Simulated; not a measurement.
A geometry optimisation of CHAuS2 with PBE0-D3(BJ)/def2-SVP

The starting geometry of this gas-phase singlet was optimised with GFN2-xTB.

```yaml
atoms:
  - { symbol: C, position_ang: [-2.1311, -0.5134, 0.7575] }
  - { symbol: Au, position_ang: [-2.3192, -3.0161, 2.1974] }
  - { symbol: S, position_ang: [-0.9114, -0.8977, 1.8199] }
  - { symbol: S, position_ang: [-3.4518, -1.4840, 0.4762] }
  - { symbol: H, position_ang: [-2.0648, 0.4212, 0.2190] }
```

Problem. Predict what becomes of its bonds when it is optimised with PBE0-D3(BJ)/def2-SVP.

Solution. A bond breaks, leaving `S=C[S][Au]`. Contacts that open: Au2–S3 (2.57 → 3.17 Å).

The energy falls by 0.07 eV over 22 steps:

```tsv
step	E − E(last) (eV)
1	0.073
3	0.038
6	0.035
8	0.035
10	0.035
13	0.035
15	0.035
17	0.029
20	0.000
22	0.000
```

Final geometry (Å):

```xyz
5

C    -2.0844   -0.4792    0.8559
Au   -2.4451   -3.2624    1.9582
S    -0.7311   -0.6003    1.7645
S    -3.3425   -1.5992    0.6003
H    -2.2752    0.4512    0.2911
```

Frequencies at the end are all real (lowest 59 cm⁻¹). Atoms past krypton carry core potentials, without spin–orbit terms. Run with an electronic-structure code, 62 s on 2 threads of Intel(R) Xeon(R) Processor @ 2.70GHz, with other jobs on the host.
